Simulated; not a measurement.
Results of a calculation; reference values are marked as such.
All-electron atom: Db14+ in [Rn] 5f5 (the NIST ground configuration).

Level of theory: Dirac Kohn-Sham, PBEsol, spin-unpolarised, spherical densities, point nucleus; open shells fill j = l - 1/2 first (a radial shooting solver on a logarithmic mesh with Libxc functionals).

Energy parts (hartree):
| part | energy |
|---|---|
| total | -39720.6490 |
| kinetic | 53835.5573 |
| electron-nucleus | -106412.7933 |
| Hartree | 13452.9310 |
| exchange-correlation | -596.3439 |

Orbitals (lengths in bohr, moments of r in powers of bohr; <r^-3> diverges for s and p1/2; r(90%) holds 90 % of the orbital's charge):
| orbital | occ. | eigenvalue (hartree) | <r^-3> | r(90%) | <1/r> |
|---|---|---|---|---|---|
| 1s1/2 | 2 | -5955.571 | - | 0.0208 | 161.9 |
| 2s1/2 | 2 | -1182.275 | - | 0.0727 | 42.30 |
| 2p1/2 | 2 | -1143.812 | - | 0.0621 | 42.02 |
| 2p3/2 | 4 | -864.9558 | 57730 | 0.0784 | 26.60 |
| 3s1/2 | 2 | -318.7735 | - | 0.177 | 15.01 |
| 3p1/2 | 2 | -301.5614 | - | 0.169 | 14.85 |
| 3p3/2 | 4 | -235.1039 | 15200 | 0.199 | 10.74 |
| 3d3/2 | 4 | -209.8504 | 2741 | 0.177 | 10.65 |
| 3d5/2 | 6 | -197.6650 | 1927 | 0.185 | 9.959 |
| 4s1/2 | 2 | -95.33917 | - | 0.367 | 6.415 |
| 4p1/2 | 2 | -87.35734 | - | 0.367 | 6.281 |
| 4p3/2 | 4 | -68.87153 | 4324 | 0.423 | 4.877 |
| 4d3/2 | 4 | -56.85373 | 753.6 | 0.422 | 4.710 |
| 4d5/2 | 6 | -53.68663 | 512.7 | 0.437 | 4.466 |
| 4f5/2 | 6 | -37.88641 | 136.4 | 0.424 | 4.244 |
| 4f7/2 | 8 | -36.97861 | 125.1 | 0.431 | 4.152 |
| 5s1/2 | 2 | -30.91424 | - | 0.718 | 2.961 |
| 5p1/2 | 2 | -27.51058 | - | 0.739 | 2.845 |
| 5p3/2 | 4 | -22.33429 | 1217 | 0.847 | 2.317 |
| 5d3/2 | 4 | -17.42305 | 192.0 | 0.912 | 2.129 |
| 5d5/2 | 6 | -16.62976 | 129.3 | 0.944 | 2.036 |
| 5f5/2 | 5 | -10.81980 | 26.58 | 1.11 | 1.722 |
| 5f7/2 | 0 | -10.64691 | 24.26 | 1.12 | 1.691 |
| 6s1/2 | 2 | -12.18393 | - | 1.37 | 1.427 |
| 6p1/2 | 2 | -10.87925 | - | 1.44 | 1.343 |
| 6p3/2 | 4 | -9.45248 | 341.3 | 1.63 | 1.142 |

The highest occupied level is 6p3/2 at -257.22 eV. The configuration is held as typed, so some empty levels lie below it. Summed over all electrons, <r^2> = 24.67 bohr^2, which gives a Langevin (diamagnetic) susceptibility term of -19.5 x 10^-6 cm^3/mol. For comparison, the ionisation energy in NIST's Atomic Spectra Database is 307 eV (theoretical). In exact Kohn-Sham theory the highest level is minus the ionisation energy, but local and semilocal functionals leave it too shallow, through self-interaction and a potential that decays too fast; potentials with the right tail come closer.

Beside tabulated values, note that spin-unpolarised runs miss the spin-polarisation part of the exchange energy of open shells.

The run behind this needed 0.27 s of wall time on one thread (processor not recorded).
